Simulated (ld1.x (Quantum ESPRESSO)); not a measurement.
## At, TM: configuration errors across variants

* Element: astatine
* Generator: ld1.x (Quantum ESPRESSO) 7.5
* Type: norm-conserving Troullier–Martins (Kleinman–Bylander form)
* Functional: PBEsol
* Relativity: scalar-relativistic
* Frozen core: [Xe] 4f14 5d10
* Valence charge: 7
* Reference configuration: 6s2 6p5
* Partial waves: 6s (bound): rc 1.65 bohr; 6p (bound): rc 1.80 bohr; 6d channel at 0.15 Ry: rc 1.95 bohr
* Local potential: the d channel
* Core correction: none

All-electron excitation energies from the reference (eV): (1) 6s2 6p4 10.519; (2) 6s2 6p3 29.275; (3) 6s2 6p2 56.971; (4) 6s2 6p5.3 -1.683; (5) 6s2 6p4.5 4.282; (6) 6s1 6p5 24.096.

Tests that are not counted but printed errors over 1 eV. “base”: 6s2 6p1 (solver errors, printed error -51.3 eV). “core correction a·sin(br)/r model core inside 1.06 bohr”: 6s2 6p1 (solver errors, printed error -23.0 eV).

2 further variants failed, have other tests or too few solved ones, and are left out.

A true bound ghost makes a file unfit for plane-wave use even where its test errors are small: the radial tests pick states by their node count and pass the ghost by. Where a test does run into it, the solver fails or the error is huge.

Errors AE − PS in meV (a dash: test not solved or not reliable):

```tsv
change	(1)	(2)	(3)	(4)	(5)	(6)	bound ghosts
base	-9.4	-38	-92	+0.5	-2.9	-1.8	s, p
wave 6d channel at 0.15 Ry: rc 1.95 bohr becomes 6d channel at 0.15 Ry: rc 1.32 bohr	-7.0	-28	-74	+0.7	-2.4	+5.8	s, p, d (extra level of the local part), f
core correction a·sin(br)/r model core inside 1.06 bohr	-9.9	-46	-138	+0.5	-3.0	-46	s, p
```

(1) Give the same row for: wave 6s (bound): rc 1.65 bohr becomes 6s (bound): rc 1.60 bohr.

Answers

(1) -9.3, -37, -91, +0.5, -2.9, -2.6; bound ghosts: s, p. Not counted: 6s2 6p1 (solver errors, printed error -49.1 eV).

Cost: 4 timed runs behind this took 2.1 to 8.2 s of wall time each, on one thread (processor not recorded).
